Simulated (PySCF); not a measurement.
**MBe cations for M along the halogens**

CCSD(T) with double-zeta basis sets in PySCF, for the lowest determinant that a PBE0 search found; no spin–orbit coupling. De refers to high-spin ground-configuration atoms (the charge goes to the atom of lower measured ionisation energy or higher electron affinity, which is not always the lowest computed limit).

```tsv
M	basis	reference, frozen orbitals	charged atom	state (unpaired electrons)	Re (Å)	ωe (cm⁻¹)	De (eV)
F	cc-pVDZ	RHF, 1	Be+	singlet (closed shell)	1.374	1356	5.35
Cl	def2-SVP	RHF, 5	Be+	singlet (closed shell)	1.769	944	3.86
Br	x2c-SVPall	RHF, 9	Be+	singlet (closed shell)	1.907	812	3.49
I	x2c-SVPall	RHF, 18	Be+	singlet (closed shell)	2.125	704	3.09
At	def2-SVPD	RHF, 4	At+	singlet (closed shell)	2.217	647	n/a
```

The shortest bond is that of BeF⁺ (1.374 Å), the longest that of BeAt⁺ (2.217 Å).

The rows differ in basis set, which adds steps of its own.

Down a group the atoms grow and get heavier, so bonds lengthen and wavenumbers fall; this series shows no clear exception.

Correlated steps freeze the inner cores (1 to 18 orbitals); shallow outer-core shells are correlated. Correlated levels converge slowly with the basis: in double zeta they bind strong bonds too weakly, by up to about 1 eV, and carry superposition errors of some tenths. These are scalar-relativistic numbers at best; spin–orbit coupling would shift them, the dissociation energy most. For an ion De counts to the pair picked by the measured ionisation energies or electron affinities, which need not be the lowest pair at this level. Where the molecule has an RHF reference, its open-shell atoms are computed with UHF.
